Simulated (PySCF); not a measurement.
**Polarisability and C₆ of At²⁺ (astatine, charge +2)**

[Xe] 4f14 5d10 6s2 6p3, high-spin 4S determinant. Calculation: PySCF 2.14, in def2-QZVPPD with the def2 core potential (60 electrons); a scalar-relativistic core potential. Coupled (time-dependent) response in atomic units; α is the mean over directions.

| method | mean α (bohr³) | C₆ (like pair) | S(−4) |
| --- | --- | --- | --- |
| B97-3 | 15.75 | 130.2 | 42.77 |

S(−4) is the Cauchy moment in α(ω) = α(0) + S(−4) ω² + …

α(iu) at B97-3:

```tsv
u (hartree)	α(iu) (bohr³)
0	15.75
0.0500	15.64
0.100	15.33
0.200	14.23
0.300	12.77
0.500	9.796
0.750	7.036
1.00	5.278
1.50	3.369
2.00	2.398
3.00	1.428
5.00	0.6749
```

For an ion, C₆ is the dispersion term alone; charge-induced terms of lower order in 1/R come first.

Energies and moments cover only the electrons outside the core potential. Spin-orbit coupling, which splits the p, d and f shells strongly at this Z, is absent. Spin-orbit coupling is strong in this species (close to jj coupling), so the high-spin LS determinant is a model state, not a physical level.
